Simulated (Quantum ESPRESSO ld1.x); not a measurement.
Values are calculated unless marked as measured or tabulated.
Cf XIX, 80 electrons, occupied as [Hg]. Code: ld1.x of Quantum ESPRESSO 7.5. Model: scalar-relativistic Kohn-Sham, revPBE, spin-unpolarised, spherical densities, point nucleus.

Unscreened Slater integrals over Kohn-Sham orbitals (hartree).

integral      value
F0(6s,6s)   0.83256
F0(6s,5d)   0.95486
G2(6s,5d)   0.16738
F0(6s,5p)   0.97869
G1(6s,5p)   0.10355
F0(6s,5s)    1.0003
G0(6s,5s)  0.064226
F0(5d,5d)    1.2402
F2(5d,5d)   0.66102
F4(5d,5d)   0.45533
F0(5d,5p)    1.3043
F2(5d,5p)   0.68988
G1(5d,5p)   0.86614
G3(5d,5p)   0.55071
F0(5d,5s)    1.3605
G2(5d,5s)   0.61291
F0(5p,5p)    1.3836
F2(5p,5p)   0.74718
F0(5p,5s)    1.4553
G1(5p,5s)   0.95593
F0(5s,5s)    1.5458

Run time: the run behind this needed 0.8 s of wall time on one thread of Intel Xeon at 2.6 GHz. The host was shared with other jobs.
